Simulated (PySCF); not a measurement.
C6H8P2.
Atom-mapped SMILES: `[CH3:1][c:2]1[cH:3][p:4][cH:5][p:6][c:7]1[CH3:8]`

NICS = −σ at a ghost point: NICS(0) at the centroid of the ring atoms, NICS(1) 1 Å to either side along the normal of their mean plane, zz for the tensor component along that normal. Level: GIAO PBE0/pcSseg-1 (PySCF, non-relativistic, gas phase) on the GFN2-xTB geometry, one conformer.

Ring bond lengths (Å), with Mayer bond orders in brackets: C2–C3 1.387 (1.46), C3–P4 1.730 (1.33), P4–C5 1.726 (1.31), C5–P6 1.724 (1.33), P6–C7 1.748 (1.32), C7–C2 1.394 (1.33).

Problem. Give the NICS values of each ring in ppm.

Solution. 
```tsv
ring	type	NICS(0)	NICS(1), two faces	NICS(1)zz, two faces	rms pucker (Å)	centre to ring atoms, mean (Å)
C2–C3–P4–C5–P6–C7	6-membered ring with 2 P; formal bonds all aromatic	-6.6	-10.0 / -10.0	-24.6 / -24.6	0.00	1.61
```

Problem. What can be read from them?

Solution. 
- C2–C3–P4–C5–P6–C7: mean NICS(1)zz -24.6 ppm, shielded.

Problem. What does the geometric index give? Use HOMA with the parameters of Krygowski (1993).

Solution. 
- C2–C3–P4–C5–P6–C7: HOMA 0.90; the largest term is that of P6–C7, α(R − Ropt)² = 0.30.

Problem. At the first NICS(1) probe listed for ring C2–C3–P4–C5–P6–C7, 1 Å off the ring, what do the in-plane components average?

Solution. The isotropic value is a third of the trace: (3 × -10.0 − (-24.6))/2 = -2.7 ppm.

Problem. List the ring angles and the Hirshfeld charges of the ring atoms.

Solution. 
- C2–C3–P4–C5–P6–C7: C2 125.0° (+0.016 e), C3 130.3° (-0.111 e), P4 102.5° (+0.093 e), C5 130.9° (-0.177 e), P6 104.4° (+0.096 e), C7 126.9° (-0.045 e); sum 720.0° against 720° for a flat convex ring.

Problem. What are the shieldings of the ring atoms and their hydrogens in the same run (means over atoms taken as equivalent)?

Solution. 
| atoms | environment | σ isotropic (ppm) | principal values of the symmetric part, first atom (ppm) |
| --- | --- | --- | --- |
| C2 | substituted aromatic carbon | 39.7 | -63.9, 4.6, 178.3 |
| C3 | aromatic CH carbon | 22.4 | -130.3, 39.7, 157.8 |
| P4 | phosphorus bonded to 2 C | 61.0 | -251.8, -79.8, 514.6 |
| C5 | aromatic CH carbon | -7.3 | -228.4, 19.8, 186.8 |
| P6 | phosphorus bonded to 2 C | 49.5 | -233.5, -86.3, 468.3 |
| C7 | substituted aromatic carbon | 11.1 | -146.9, -1.7, 182.0 |
| H on C3 | aromatic hydrogen | 22.48 | 19.3, 19.4, 28.7 |
| H on C5 | aromatic hydrogen | 21.02 | 15.3, 21.0, 26.7 |

Cost: about 1.7 min of CPU time on one thread (grids of density and orbitals included); the machine was shared, so the figure is rough. This is the whole shielding run at PBE0/pcSseg-1, SCF included.
